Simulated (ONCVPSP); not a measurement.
**PBEsol ONCV dataset for Yb (Z = 70), scalar-relativistic all-electron reference.**

The input file (ONCVPSP 4.0.1):

```
# ATOM AND REFERENCE CONFIGURATION
# atsym  z   nc   nv     iexc    psfile
  Yb 70.00    9    3  -116133      upf
#
#   n    l    f
    1    0    2.00
    2    0    2.00
    2    1    6.00
    3    0    2.00
    3    1    6.00
    3    2   10.00
    4    0    2.00
    4    1    6.00
    4    2   10.00
    4    3   13.00
    5    0    2.00
    5    1    6.00
#
# PSEUDOPOTENTIAL AND OPTIMIZATION
# lmax
    3
#
#   l,   rc,      ep,       ncon, nbas, qcut
    0    1.50    0.00    4    8    8.40
    1    1.35    0.00    3    6    5.10
    2    1.25    0.39    4    7    9.20
    3    1.20    0.00    4    8   16.50
#
# LOCAL POTENTIAL
# lloc, lpopt,  rc(5),   dvloc0
    4    5    0.80    2.00
#
# VANDERBILT-KLEINMAN-BYLANDER PROJECTORs
# l, nproj, debl
    0    2    1.50
    1    2    3.20
    2    2    3.90
    3    2    1.10
#
# MODEL CORE CHARGE
# icmod, fcfact, rcfact
    3    2.50    1.75
#
# LOG DERIVATIVE ANALYSIS
# epsh1, epsh2, depsh
   -5.00    5.00    0.04
#
# OUTPUT GRID
# rlmax, drl
    6.00    0.01
#
# TEST CONFIGURATIONS
# ncnf
    4
# nvcnf
#   n    l    f
    4
    4    3   14.00
    5    0    2.00
    5    1    6.00
    6    0    2.00
#
    4
    4    3   14.00
    5    0    2.00
    5    1    6.00
    6    0    1.00
#
    3
    4    3   14.00
    5    0    2.00
    5    1    6.00
#
    3
    4    3   12.00
    5    0    2.00
    5    1    6.00
#
```

Command:

```bash
oncvpsp.x < Yb.dat > Yb.out
```

Resulting log (shortened: citation, most of the input echo, consistency checks and plot data are left out):

```
ONCVPSP  (Optimized Norm-Conservinng Vanderbilt PSeudopotential)
scalar-relativistic version 4.0.1

#   n    l    f        energy (Ha)
    1    0    2.00    -2.2510991E+03
    2    0    2.00    -3.8243730E+02
    2    1    6.00    -3.3721877E+02
    3    0    2.00    -8.7175284E+01
    3    1    6.00    -7.3547666E+01
    3    2   10.00    -5.6955244E+01
    4    0    2.00    -1.8146944E+01
    4    1    6.00    -1.3669959E+01
    4    2   10.00    -7.7795632E+00
    4    3   13.00    -1.3246785E+00
    5    0    2.00    -3.1544127E+00
    5    1    6.00    -2.1003683E+00

Reference configufation results
  iterations    25
  all-electron total energy (Ha)   -1.40537713D+04

Begin loop to  construct optimized pseudo wave functions
and semi-local pseudopoentials for all angular momenta

WARNING wellstate: negative energy specified for n= 6 l=  0
WARNING scattering state with energy  0.25000000
WARNING will be used for the first projector

   Wellstate for l =  0  n =  7
     eigenvalue =   0.2500
     asymptotic potential =   0.7500
     half-point radius =  2.6584

Calculating optimized projector #   1

 for l=   0

    Fraction of norm inside rc  0.805665
    Optimizing pswf for qcut=   8.41 a_B^-1,  ecut=  35.39 Ha
    Residual kinetic energy error=  1.43D-06 Ha
 ERROR pspot:  first pseudo wave function has node,          program will stop
 ERROR pspot: try changing psp parameters for this l
```

The run stopped because the optimised pseudo-wave of the first projector has a node, so the radial equation cannot be inverted for a potential.

The run took about 0.27 s on one core of a shared server CPU.
